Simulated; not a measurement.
`[CH3][Al]([F])[BH]O` + `[SiH3]S` → `[CH3][Al]([F])[S][SiH3]` + `BO`  (cleavage of the Al–B bond)

Computed with an electronic-structure code on PBE0-D4/def2-TZVP structures; ΔE is electronic, products minus reactants. CCSD(T)/CBS is the MP2 limit (def2-TZVPP, def2-QZVPP) plus CCSD(T) − MP2 in def2-TZVPP, frozen cores. This one scheme is used for every species. Functionals use def2-TZVPP. Each species was taken in one conformer, which may not be the lowest.

`[CH3][Al]([F])[BH]O`:

```xyz
10

C     0.114    1.178    1.552
Al   -0.350    0.692   -0.276
F    -0.955    1.917   -1.225
B    -0.220   -1.239   -1.212
O     0.993   -1.847   -1.240
H     0.457    2.214    1.623
H    -0.762    1.087    2.205
H     0.889    0.528    1.966
H    -1.151   -1.824   -1.715
H     0.986   -2.704   -1.679
```

`[SiH3]S`:

Cartesian coordinates in Å:
```
Si -0.330 0.382 -0.153
S 0.456 -1.141 1.124
H 0.651 1.476 -0.369
H -1.518 0.903 0.564
H -0.734 -0.165 -1.473
H 1.475 -1.455 0.307
```

`[CH3][Al]([F])[S][SiH3]`:

Z-matrix (Å, degrees):
```
C
Al 1 1.934
H 1 1.091 2 113.4
H 1 1.094 2 110.1 3 -121.1
H 1 1.094 2 110.1 3 121.3
F 2 1.649 1 119.4 3 -177.4
S 2 2.177 1 126.7 3 2.7
Si 7 2.137 2 99.5 1 0.3
H 8 1.486 7 111.6 2 -61.2
H 8 1.486 7 111.6 2 60.2
H 8 1.482 7 106.5 2 179.5
```

`BO`:

```xyz
5

B     0.299   -0.121   -0.270
O    -0.728   -0.283    0.587
H     0.745   -1.112   -0.770
H     0.733    0.974   -0.508
H    -1.049    0.543    0.961
```

```csv
level,ΔE (kJ/mol),difference from CCSD(T)/CBS
PBE-D4,-152.9,11.3
PBE0-D4,-159.3,4.9
ωB97X-V,-158.9,5.3
B2PLYP,-160.9,3.3
PBE,-147.7,16.5
PBE0,-154.6,9.6
MP2/def2-QZVPP,-175.4,-11.2
SCS-MP2/def2-QZVPP,-169.4,-5.2
HF/CBS(def2),-164.6,-0.4
MP2/CBS(def2),-176.7,-12.5
CCSD(T)/CBS,-164.2,0
```

Largest T1 diagnostic among the species: 0.014.

The D4 term adds −8.4 kJ/mol with B3LYP and −4.7 kJ/mol with PBE0; it sums over pairs of atoms, weighted by their polarisabilities, and B3LYP, whose exchange is more repulsive, gets the larger term. From PBE to PBE0 (25 % exact exchange), in def2-TZVPP and without D4, ΔE moves by −6.9 kJ/mol.

B3LYP here is the variant with VWN-RPA as its local correlation; programs differ in this.

CCSD(T)/CBS has its own doubt, a few kJ/mol and more with outer-core shells, so smaller differences from it don't rank the levels.

Wall-clock times of runs on species here (5 to 11 atoms): PBE-D4/def2-TZVPP single point (4 runs), 0.75 to 2.5 s each on 2 to 4 threads; PBE0-D4/def2-TZVPP single point (4 runs), 0.65 to 3.2 s each on 2 to 4 threads; MP2/def2-QZVPP single point (3 runs), 5.5 to 20 s each on 2 to 4 threads; PBE0-D4/def2-TZVP relaxation (4 runs), 3.9 s to 1.7 min each on 2 to 4 threads; CCSD(T)/def2-TZVPP single point (4 runs), 2.5 s to 2.3 min each on 2 to 4 threads; CCSD(T)/def2-QZVPP single point, 37 s on 2 threads. They ran on AMD EPYC 7R13 or Arm Neoverse V2 (where recorded). Some hosts were shared, so the times are rough. The program was a development build.
